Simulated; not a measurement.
Reactions of `CO[SiH]1C=N1`.

Isolated molecules relaxed with PBE0-D4/def2-TZVP; ΔE leaves out vibrations. CBS: MP2 limit from def2 TZ/QZ plus the TZ coupled-cluster correction, frozen cores. This one scheme is used for every species. Triplets are unrestricted, without spin–orbit coupling. For Br, Se outer-core shells are correlated without core-valence functions, which leaves a few kJ/mol of doubt a bond. Scalar relativity is left out up to krypton. Each species was taken in one conformer, which may not be the lowest.

(1) Order these by ΔE at CCSD(T)/CBS, lowest first. (Best estimate.)
A. `CO[SiH]1C=N1` + `NC[SeH]` → `CNC[SeH]` + `O[SiH]1C=N1`
B. `CO[SiH]1C=N1` → `NC1=C[SiH2]O1`
C. `CO[SiH]1C=N1` → `[CH2]` (triplet) + `O[SiH]1C=N1`
D. `CO[SiH]1C=N1` + `C[SiH3]` → `C[SiH2][SiH]1C=N1` + CH₃OH
E. `CO[SiH]1C=N1` + HBr → `Br[SiH]1C=N1` + CH₃OH
F. `CO[SiH]1C=N1` + `NCS` → `N[SiH]1C=N1` + `COCS`
G. `CO[SiH]1C=N1` + `COB(O)Br` → `COB(Br)OC` + `O[SiH]1C=N1`
H. `CO[SiH]1C=N1` + CH₄ → `C[SiH]1C=N1` + CH₃OH

Largest T1 diagnostic: 0.016, for `C[SiH2][SiH]1C=N1`.

Results:

(1) B (-0.70 eV), A (-0.38 eV), G (-0.11 eV), E (+0.02 eV), F (+0.19 eV), D (+0.91 eV), H (+1.00 eV), C (+3.86 eV).

Wall times of runs on species here: PBE0-D4/def2-TZVP vibrational analysis (14 runs), 1.7 s to 2.3 min each. They ran on 2 to 4 threads of various AMD EPYC, Arm Neoverse and Intel Xeon processors (where recorded), plus one NVIDIA H100 GPU for one of the runs. Some shared hosts and GPUs; development build.
